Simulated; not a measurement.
All-electron atom: the radium ion Ra+ in [Rn] 7s1. Method: scalar-relativistic Kohn-Sham, PBEsol, spin-polarised, spherical densities, point nucleus; open shells are filled with parallel spins first (spin-orbit coupling, left out, can overturn this in heavy ions); computed with a radial shooting solver on a logarithmic mesh with Libxc functionals.

Normalised radial functions P(r) = r R(r), r in bohr:

```
   r/bohr * 6p up, o 7s up (the largest magnitude, 0.796, reaches the edge; | marks zero, & curves that meet)
0.0007831                             *o
 0.001266                             *o
 0.002045                             *o
 0.003305                             *o
 0.005341                             |&
 0.008632                             |o*
  0.01395                             o  *
  0.02254                            o|   *
  0.03643                           o |    *
  0.05888                            o|*
  0.09439                        *    | o
   0.1525                         *   | o
   0.2465                         o   |       *
   0.3984                             |o*
   0.6439               *             |     o
    1.041                      o      |   *
    1.682                       o     |                          *
    2.718                             |            o    *
    4.392                             |   *             o
    7.097                             *      o
    11.47                             *o
```

6p up: eigenvalue -22.277 eV, 4 radial nodes at r = 0.0631, 0.180, 0.419, 0.978 bohr, <r> = 2.09 bohr, 90 % of the charge inside 3.03 bohr. 7s up: eigenvalue -8.038 eV, 6 radial nodes at r = 0.0166, 0.0677, 0.174, 0.384, 0.835, 1.99 bohr, <r> = 4.25 bohr, 90 % of the charge inside 6.07 bohr.

The calculation behind this needed 0.45 s (wall time) on one thread (processor not recorded).
